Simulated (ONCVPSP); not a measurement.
**LDA (Perdew-Wang 92) ONCV dataset for bismuth (Bi), fully relativistic all-electron reference.**

Input for ONCVPSP 4.0.1:

```
# ATOM AND REFERENCE CONFIGURATION
# atsym  z   nc   nv     iexc    psfile
  Bi 83.00   12    3  -001012      upf
#
#   n    l    f
    1    0    2.00
    2    0    2.00
    2    1    6.00
    3    0    2.00
    3    1    6.00
    3    2   10.00
    4    0    2.00
    4    1    6.00
    4    2   10.00
    4    3   14.00
    5    0    2.00
    5    1    6.00
    5    2   10.00
    6    0    1.50
    6    1    3.50
#
# PSEUDOPOTENTIAL AND OPTIMIZATION
# lmax
    3
#
#   l,   rc,      ep,       ncon, nbas, qcut
    0    1.70    0.00    4    7    3.50
    1    2.25    0.00    3    7    4.20
    2    1.90    0.00    3    7    9.40
    3    2.05    0.37    3    7    5.60
#
# LOCAL POTENTIAL
# lloc, lpopt,  rc(5),   dvloc0
    4    5    1.45    1.00
#
# VANDERBILT-KLEINMAN-BYLANDER PROJECTORs
# l, nproj, debl
    0    2    1.80
    1    1    1.60
    2    2    3.20
    3    2    3.40
#
# MODEL CORE CHARGE
# icmod, fcfact, rcfact
    1    0.40    0.00
#
# LOG DERIVATIVE ANALYSIS
# epsh1, epsh2, depsh
   -3.00    5.00    0.02
#
# OUTPUT GRID
# rlmax, drl
    6.00    0.01
#
# TEST CONFIGURATIONS
# ncnf
    4
# nvcnf
#   n    l    f
    3
    5    2   10.00
    6    0    2.00
    6    1    3.00
#
    3
    5    2   10.00
    6    0    2.00
    6    1    2.00
#
    3
    5    2   10.00
    6    0    2.00
    6    1    1.00
#
    3
    5    2   10.00
    6    0    2.00
    6    1    0.00
#
```

Command:

```bash
oncvpspr.x < Bi.dat > Bi.out
```

Output (shortened: citation, most of the input echo, consistency checks and plot data are left out):

```
ONCVPSP  (Optimized Norm-Conservinng Vanderbilt PSeudopotential)
relativistic version 4.0.1

#   n    l    f        energy (Ha)
    1    0    2.00    -3.3240806D+03
    2    0    2.00    -5.9677879D+02
    2    1    6.00    -4.8829743D+02    -5.7347335D+02
    3    0    2.00    -1.4404191D+02
    3    1    6.00    -1.1443456D+02    -1.3350219D+02
    3    2   10.00    -9.3087118D+01    -9.7131709D+01
    4    0    2.00    -3.3051392D+01
    4    1    6.00    -2.3763444D+01    -2.8472029D+01
    4    2   10.00    -1.5429239D+01    -1.6307942D+01
    4    3   14.00    -5.5404252D+00    -5.7423501D+00
    5    0    2.00    -5.8176017D+00
    5    1    6.00    -3.3088880D+00    -4.2242948D+00
    5    2   10.00    -9.7898694D-01    -1.0902458D+00
    6    0    1.50    -5.5835359D-01
    6    1    3.50    -1.6768636D-01    -2.4300616D-01

Reference configufation results
  iterations    22
  all-electron total energy (Ha)   -2.15697472D+04

Begin loop to  construct optimized pseudo wave functions
and semi-local pseudopoentials for all angular momenta

   Wellstate for l =  0  n =  7 kap= -1
     eigenvalue =   1.2416
     asymptotic potential =   1.7416
     half-point radius =  2.9657

Calculating optimized projector #   1

 for l=   0

    Fraction of norm inside rc  0.269360
    Optimizing pswf for qcut=   3.50 a_B^-1,  ecut=   6.12 Ha
    Residual kinetic energy error=  3.13D-03 Ha

    Energy error per electron        Cutoff
         Ha          eV             Ha
         0.01000     0.27211        4.93
         0.00100     0.02721       18.61
         0.00010     0.00272       41.83
         0.00001     0.00027       61.60

Calculating optimized projector #   2

 for l=   0

    Fraction of norm inside rc  0.166729
    Optimizing pswf for qcut=   3.50 a_B^-1,  ecut=   6.12 Ha
    Residual kinetic energy error=  2.98D-02 Ha

    Energy error per electron        Cutoff
         Ha          eV             Ha
         0.01000     0.27211        6.88
         0.00100     0.02721        9.16
         0.00010     0.00272       26.72
         0.00001     0.00027       47.63

Calculating optimized projector #   1

 for l=   1

    Fraction of norm inside rc  0.235715
    Optimizing pswf for qcut=   4.20 a_B^-1,  ecut=   8.84 Ha
    Residual kinetic energy error=  1.01D-05 Ha

    Energy error per electron        Cutoff
         Ha          eV             Ha
         0.01000     0.27211        3.18
         0.00100     0.02721        5.81
         0.00010     0.00272        7.41
         0.00001     0.00027        9.48

Calculating optimized projector #   1

 for l=   1

    Fraction of norm inside rc  0.368212
    Optimizing pswf for qcut=   4.20 a_B^-1,  ecut=   8.84 Ha
    Residual kinetic energy error=  7.54D-05 Ha

    Energy error per electron        Cutoff
         Ha          eV             Ha
         0.01000     0.27211        3.54
         0.00100     0.02721        6.62
         0.00010     0.00272        9.01
         0.00001     0.00027       29.60

   Wellstate for l =  2  n =  7 kap= -3
     eigenvalue =   2.2210
     asymptotic potential =   2.7210
     half-point radius =  3.4582

Calculating optimized projector #   1

 for l=   2

    Fraction of norm inside rc  0.903859
    Optimizing pswf for qcut=   9.39 a_B^-1,  ecut=  44.09 Ha
    Residual kinetic energy error=  1.60D-09 Ha

    Energy error per electron        Cutoff
         Ha          eV             Ha
         0.01000     0.27211       20.63
         0.00100     0.02721       25.90
         0.00010     0.00272       30.42
         0.00001     0.00027       34.17

Calculating optimized projector #   2

 for l=   2

    Fraction of norm inside rc  0.157978
    Optimizing pswf for qcut=   9.39 a_B^-1,  ecut=  44.09 Ha
    Residual kinetic energy error=  6.00D-09 Ha

    Energy error per electron        Cutoff
         Ha          eV             Ha
         0.01000     0.27211       19.87
         0.00100     0.02721       25.62
         0.00010     0.00272       30.63
         0.00001     0.00027       34.81

   Wellstate for l =  2  n =  7 kap=  2
     eigenvalue =   2.1098

Calculating optimized projector #   1

 for l=   2

    Fraction of norm inside rc  0.920762
    Optimizing pswf for qcut=   9.39 a_B^-1,  ecut=  44.09 Ha
    Residual kinetic energy error=  2.95D-09 Ha

    Energy error per electron        Cutoff
         Ha          eV             Ha
         0.01000     0.27211       21.43
         0.00100     0.02721       26.80
         0.00010     0.00272       31.34
         0.00001     0.00027       35.07

Calculating optimized projector #   2

 for l=   2

    Fraction of norm inside rc  0.167507
    Optimizing pswf for qcut=   9.39 a_B^-1,  ecut=  44.09 Ha
    Residual kinetic energy error=  1.25D-08 Ha

    Energy error per electron        Cutoff
         Ha          eV             Ha
         0.01000     0.27211       20.74
         0.00100     0.02721       26.56
         0.00010     0.00272       31.63
         0.00001     0.00027       35.80

   Wellstate for l =  3  n =  5 kap= -4
     eigenvalue =   0.3700
     asymptotic potential =   0.8700
     half-point radius =  6.6977

   Wellstate for l =  3  n =  7 kap= -4
     eigenvalue =   3.7700
     asymptotic potential =   4.2700
     half-point radius =  3.3709

Calculating optimized projector #   1

 for l=   3

    Fraction of norm inside rc  0.057847
    Optimizing pswf for qcut=   5.60 a_B^-1,  ecut=  15.65 Ha
    Residual kinetic energy error=  5.15D-05 Ha

    Energy error per electron        Cutoff
         Ha          eV             Ha
         0.01000     0.27211        7.16
         0.00100     0.02721       11.44
         0.00010     0.00272       14.66
         0.00001     0.00027       43.83

Calculating optimized projector #   2

 for l=   3

    Fraction of norm inside rc  0.208191
    Optimizing pswf for qcut=   5.60 a_B^-1,  ecut=  15.65 Ha
    Residual kinetic energy error=  3.65D-02 Ha

    Energy error per electron        Cutoff
         Ha          eV             Ha
         0.01000     0.27211       21.75
         0.00100     0.02721       62.68
         0.00010     0.00272       90.74

   Wellstate for l =  3  n =  5 kap=  3
     eigenvalue =   0.3700

   Wellstate for l =  3  n =  7 kap=  3
     eigenvalue =   3.7695

Calculating optimized projector #   1

 for l=   3

    Fraction of norm inside rc  0.059349
    Optimizing pswf for qcut=   5.60 a_B^-1,  ecut=  15.65 Ha
    Residual kinetic energy error=  5.67D-05 Ha

    Energy error per electron        Cutoff
         Ha          eV             Ha
         0.01000     0.27211        7.32
         0.00100     0.02721       11.57
         0.00010     0.00272       14.79
         0.00001     0.00027       45.52

Calculating optimized projector #   2

 for l=   3

    Fraction of norm inside rc  0.211213
    Optimizing pswf for qcut=   5.60 a_B^-1,  ecut=  15.65 Ha
    Residual kinetic energy error=  3.89D-02 Ha

    Energy error per electron        Cutoff
         Ha          eV             Ha
         0.01000     0.27211       23.80
         0.00100     0.02721       63.15
         0.00010     0.00272       95.00

Construct Vanderbilt / Kleinmman-Bylander projectors

B matrix Hermiticity error, ll=  0  kap= -1
   1   2    2.0309D-04

  Orthonormal projector coefficients  7.4353E+00  4.2389E+00

B matrix Hermiticity error, ll=  2  kap= -3
   1   2   -4.9938D-04

  Orthonormal projector coefficients  2.1925E+00 -7.1352E-01

B matrix Hermiticity error, ll=  2  kap=  2
   1   2   -5.3341D-04

  Orthonormal projector coefficients -1.0498E+00 -4.0913E-01

B matrix Hermiticity error, ll=  3  kap= -4
   1   2   -7.4710D-05

  Orthonormal projector coefficients -4.4410E+00 -2.1448E+00

B matrix Hermiticity error, ll=  3  kap=  3
   1   2   -7.5143D-05

  Orthonormal projector coefficients -4.4017E+00 -1.9909E+00

 Orthonormal scalar projector coefficients, l =  1
  3.1430E+00  1.7996E-02

 Orthonormal spin-orbit projector coefficients, l =  1
 -5.0331E-01  2.2476E-01

 Orthonormal scalar projector coefficients, l =  2
  1.1892E+00 -8.3612E-01 -4.9262E-02 -2.7661E-05

 Orthonormal spin-orbit projector coefficients, l =  2
  1.0176E+00  1.3598E-01  2.1783E-02 -1.9978E-04

 Orthonormal scalar projector coefficients, l =  3
 -4.4213E+00 -2.0807E+00 -1.0661E-03 -7.7208E-06

 Orthonormal spin-orbit projector coefficients, l =  3
 -8.6325E-02  2.3102E-02  8.4989E-03 -4.9637E-04

Model core correction analysis
  based on d2Exc/dn_idn_j

d2excae - all-electron derivatives

   -1.571253D-02   -6.392090D-03   -2.591770D-03
   -6.392019D-03   -1.009620D-02   -5.037190D-03
   -2.591766D-03   -5.037305D-03   -2.760187D-03

d2excps - pseudofunction derivatives with no core correction

   -3.122112D-02   -1.070979D-02   -4.170470D-03
   -1.070968D-02   -1.411972D-02   -7.139367D-03
   -4.170504D-03   -7.139735D-03   -3.859171D-03

rms 2nd derivative error    5.859669E-03

Polynomial model core charge

d2excps - pseudofunction derivatives with core correction

   -2.027456D-02   -8.953912D-03   -3.621386D-03
   -8.953726D-03   -1.314698D-02   -6.748026D-03
   -3.621381D-03   -6.748342D-03   -3.690356D-03

rms 2nd derivative error    2.405658E-03

Pseudoatom total energy  -71.253872

Diagnostic tests using Vanderbilt-Kleinman-Bylander pseudopotentials
  relativistic with J = L +/- 1/2 projectors

   l  kap   rcore       rmatch      e in        delta e    norm test   slope test

   0  -1   1.7000256   1.7516421  -0.5583536  -0.0000008   1.0000675   1.0000339
run_diag_r: lschvkbbe ERROR   2   0  -1  60  1.24164641E+00  1.06748177E+00
   0  -1   1.7000256   1.7516421   1.2416464  -0.1741646   0.1144084   0.1377857

   1  -2   2.2519594   2.3203338  -0.1676864  -0.0000035   0.9999941   1.0000510
   1   1   2.2519594   2.3203338  -0.2430062   0.0000185   0.9999964   1.0004777

   2  -3   1.9046584   1.9624880  -0.9789869   0.0000399   1.0000055   1.0000506
   2   2   1.9046584   1.9624880  -1.0902458  -0.0000273   1.0002754   1.0002613
   2  -3   1.9046584   1.9624880   2.2210131   0.0000883   1.0003383   1.0003383
   2   2   1.9046584   1.9624880   2.1942434   0.0000353   1.0001311   1.0001311

   3  -4   2.0586895   2.1211958   0.3700000  -0.0001524   0.9999984   0.9999984
   3   3   2.0586895   2.1211958   0.3695117  -0.0001536   0.9999953   0.9999953
   3  -4   2.0586895   2.1211958   3.7700000  -0.0006089   1.0005559   1.0005559
   3   3   2.0586895   2.1211958   3.7595675  -0.0006322   1.0005187   1.0005187

Diagnostic tests using Vanderbilt-Kleinman-Bylander pseudopotentials
  relativistic with scalar and spin-orbit non-local projectors

   l  kap   rcore       rmatch      e in        delta e    norm test   slope test

   0  -1   1.7000256   1.7516421  -0.5583536  -0.0000008   1.0000675   1.0000339
run_diag_r: lschvkbbe ERROR   2   0  -1  60  1.24164641E+00  1.06748177E+00
   0  -1   1.7000256   1.7516421   1.2416464  -0.1741646   0.1144084   0.1377857

   1  -2   2.2519594   2.3203338  -0.1676864  -0.0000035   0.9999941   1.0000510
   1   1   2.2519594   2.3203338  -0.2430062   0.0000185   0.9999964   1.0004777

   2  -3   1.9046584   1.9624880  -0.9789869   0.0000733   1.0000150   1.0000813
   2   2   1.9046584   1.9624880  -1.0902458  -0.0000673   1.0002616   1.0002250
   2  -3   1.9046584   1.9624880   2.2210131   0.0001213   1.0003286   1.0003286
   2   2   1.9046584   1.9624880   2.1942434  -0.0000088   1.0001423   1.0001423

   3  -4   2.0586895   2.1211958   0.3700000   0.0000285   0.9999153   0.9999153
   3   3   2.0586895   2.1211958   0.3695117   0.0000309   0.9999096   0.9999096
   3  -4   2.0586895   2.1211958   3.7700000   0.0000833   1.0006587   1.0006587
   3   3   2.0586895   2.1211958   3.7595675   0.0000499   1.0006245   1.0006245

Ghost test for J = L + 1/2

 Testing for bound ghosts
   n   l    E NL Schr. Eq   E Basis Diag.   E Cutoff

       0                       -3.561105     64.33  WARNING - GHOST(-)
   1   0       -0.558354       -0.553109     64.33

       1                       -0.770015     30.18  WARNING - GHOST(-)
   2   1       -0.167690       -0.160091     30.18

   3   2       -0.978947       -0.978934     71.65

 Testing for highly-localized positive-energy ghosts
       l    <radius>/rc     E Basis Diag.   E Cutoff

Ghost test for J = L - 1/2

 Testing for bound ghosts
   n   l    E NL Schr. Eq   E Basis Diag.   E Cutoff

       0                       -3.561105     64.33  WARNING - GHOST(-)
   1   0       -0.558354       -0.553109     64.33

   2   1       -0.242988       -0.240049     30.18

   3   2       -1.090273       -1.090266     71.65

 Testing for highly-localized positive-energy ghosts
       l    <radius>/rc     E Basis Diag.   E Cutoff

       1        0.341241       -0.102156     30.18  WARNING - GHOST(+)

Test configuration 0

   n   l kap    f        eae           eps        diff
   1   0  -1  2.0000-3324.08063248
   2   0  -1  2.0000 -596.77879388
   2   1  -2  4.0000 -488.29742994
   2   1   1  2.0000 -573.47334780
   3   0  -1  2.0000 -144.04190811
   3   1  -2  4.0000 -114.43456136
   3   1   1  2.0000 -133.50218824
   3   2  -3  6.0000  -93.08711823
   3   2   2  4.0000  -97.13170892
   4   0  -1  2.0000  -33.05139153
   4   1  -2  4.0000  -23.76344390
   4   1   1  2.0000  -28.47202943
   4   2  -3  6.0000  -15.42923886
   4   2   2  4.0000  -16.30794199
   4   3  -4  8.0000   -5.54042519
   4   3   3  6.0000   -5.74235009
   5   0  -1  2.0000   -5.81760171
   5   1  -2  4.0000   -3.30888797
   5   1   1  2.0000   -4.22429481
   5   2  -3  6.0000   -0.97898694   -0.97894701    3.99E-05
   5   2   2  4.0000   -1.09024578   -1.09027308   -2.73E-05
   6   0  -1  1.5000   -0.55835359   -0.55835437   -7.78E-07
   6   1  -2  2.3333   -0.16768636   -0.16768985   -3.49E-06
   6   1   1  1.1667   -0.24300616   -0.24298763    1.85E-05

    Total energies and differences
      AE_ref= -2.15697472E+04  AE_tst= -2.15697472E+04  dif=  0.00E+00
      PS_ref= -7.12538722E+01  PS_tst= -7.12538722E+01  dif=  5.68E-14
      PSP excitation error= -5.68E-14

Test configuration 1

   n   l kap    f        eae           eps        diff
   1   0  -1  2.0000-3324.04798145
   2   0  -1  2.0000 -596.74693447
   2   1  -2  4.0000 -488.26563491
   2   1   1  2.0000 -573.44151830
   3   0  -1  2.0000 -144.00985695
   3   1  -2  4.0000 -114.40251947
   3   1   1  2.0000 -133.47015793
   3   2  -3  6.0000  -93.05512682
   3   2   2  4.0000  -97.09972696
   4   0  -1  2.0000  -33.01928924
   4   1  -2  4.0000  -23.73136614
   4   1   1  2.0000  -28.43993648
   4   2  -3  6.0000  -15.39719225
   4   2   2  4.0000  -16.27588866
   4   3  -4  8.0000   -5.50839508
   4   3   3  6.0000   -5.71031594
   5   0  -1  2.0000   -5.78595224
   5   1  -2  4.0000   -3.27761331
   5   1   1  2.0000   -4.19276387
   5   2  -3  6.0000   -0.94977834   -0.94962864    1.50E-04
   5   2   2  4.0000   -1.06066093   -1.06057806    8.29E-05
   6   0  -1  2.0000   -0.53925455   -0.53927654   -2.20E-05
   6   1  -2  2.0000   -0.15636214   -0.15646229   -1.00E-04
   6   1   1  1.0000   -0.22870422   -0.22876646   -6.22E-05

    Total energies and differences
      AE_ref= -2.15697472E+04  AE_tst= -2.15699283E+04  dif= -1.81E-01
      PS_ref= -7.12538722E+01  PS_tst= -7.14349575E+01  dif= -1.81E-01
      PSP excitation error= -1.15E-05

Test configuration 2

   n   l kap    f        eae           eps        diff
   1   0  -1  2.0000-3324.35272369
   2   0  -1  2.0000 -597.05049976
   2   1  -2  4.0000 -488.56925526
   2   1   1  2.0000 -573.74528821
   3   0  -1  2.0000 -144.31313576
   3   1  -2  4.0000 -114.70579916
   3   1   1  2.0000 -133.77346777
   3   2  -3  6.0000  -93.35836682
   3   2   2  4.0000  -97.40297396
   4   0  -1  2.0000  -33.32240396
   4   1  -2  4.0000  -24.03445311
   4   1   1  2.0000  -28.74305297
   4   2  -3  6.0000  -15.70024402
   4   2   2  4.0000  -16.57895159
   4   3  -4  8.0000   -5.81140771
   4   3   3  6.0000   -6.01333482
   5   0  -1  2.0000   -6.08848151
   5   1  -2  4.0000   -3.57996303
   5   1   1  2.0000   -4.49524004
   5   2  -3  6.0000   -1.25036705   -1.24800697    2.36E-03
   5   2   2  4.0000   -1.36164445   -1.35920068    2.44E-03
   6   0  -1  2.0000   -0.82241210   -0.82204399    3.68E-04
   6   1  -2  1.3333   -0.40734684   -0.40734294    3.90E-06
   6   1   1  0.6667   -0.49399284   -0.49386584    1.27E-04

    Total energies and differences
      AE_ref= -2.15697472E+04  AE_tst= -2.15696233E+04  dif=  1.24E-01
      PS_ref= -7.12538722E+01  PS_tst= -7.11299180E+01  dif=  1.24E-01
      PSP excitation error= -5.16E-05

Test configuration 3

psatom_r: WARNING lschvkbb convergence error n,l,kap,iter=   2   1  -2

!
ea(ii),et,emin,emax -4.581946E-01 -4.689139E-01 -4.689139E-01 -4.689139E-01
run_config_r: WARNING for fully non-local PS atom,
 WARNING no output for configuration 4

Test configuration 4

psatom_r: WARNING lschvkbb convergence error n,l,kap,iter=   2   1  -2

ea(ii),et,emin,emax -4.402511E-01 -4.577903E-01 -4.577903E-01 -4.577903E-01
run_config_r: WARNING for fully non-local PS atom,
 WARNING no output for configuration 5
```

Note: ghosts flagged at negative energy: s at -96.9 eV, p3/2 at -21.0 eV, p1/2 at -2.78 eV; no localised positive-energy state flagged. A true bound ghost makes a file unfit for plane-wave use.

The run took about 7.5 s on one core of a shared server CPU.
